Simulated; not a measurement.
Reactions of `C=C([SeH])CO`.

Isolated molecules relaxed with PBE0-D4/def2-TZVP; ΔE leaves out vibrations. CBS: MP2 limit from def2 TZ/QZ plus the TZ coupled-cluster correction, frozen cores. This one scheme is used for every species. For Ga, Se outer-core shells are correlated without core-valence functions, which leaves a few kJ/mol of doubt a bond. Scalar relativity is left out up to krypton. One conformer a species, not always the lowest.

```json
{"reaction": "`C=C([SeH])CO` + `FC1C=N1` → `FC1([SeH])C=N1` + `C=CCO`", "CCSD/CBS(def2) (kcal/mol)": "3.4"}
{"reaction": "`C=C([SeH])CO` + `O[SiH](O)F` → `O[Si](O)(F)[SeH]` + `C=CCO`", "CCSD/CBS(def2) (kcal/mol)": "-23.2"}
{"reaction": "`C=C([SeH])CO` + `C[O][GaH][CH3]` → `C[O][GaH][SeH]` + `C=C(C)CO`", "CCSD/CBS(def2) (kcal/mol)": "-30.1"}
{"reaction": "`C=C([SeH])CO` + CH₃OH → `OC[SeH]` + `C=CCO`", "CCSD/CBS(def2) (kcal/mol)": "-0.5"}
{"reaction": "`C=C([SeH])CO` + `[BH2][AlH][OH]` → `[OH][AlH][BH][SeH]` + `C=CCO`", "CCSD/CBS(def2) (kcal/mol)": "-36.0"}
{"reaction": "`C=C([SeH])CO` + CH₃NH₂ → `NC[SeH]` + `C=CCO`", "CCSD/CBS(def2) (kcal/mol)": "1.2"}
{"reaction": "`C=C([SeH])CO` + `OP[SiH3]` → `OP[SiH2][SeH]` + `C=CCO`", "CCSD/CBS(def2) (kcal/mol)": "-25.2"}
```

Task: Give the CCSD(T)/CBS values in the same order. (Estimate.)

Result: The calculation gave: 3.4, -22.7, -29.5, -0.3, -36.7, 1.5, -24.7 kcal/mol.

Largest T1 diagnostic: 0.014, for `[OH][AlH][BH][SeH]`.

Wall times of runs on species here (6 to 13 atoms): PBE0-D4/def2-TZVP relaxation (17 runs), 4.4 s to 1.7 min each; PBE0-D4/def2-TZVP vibrational analysis (16 runs), 25 s to 3.4 min each. They ran on 2 to 4 threads of various AMD EPYC, Arm Neoverse and Intel Xeon processors (where recorded). Some hosts were shared, so the times are rough. The program was a development build.
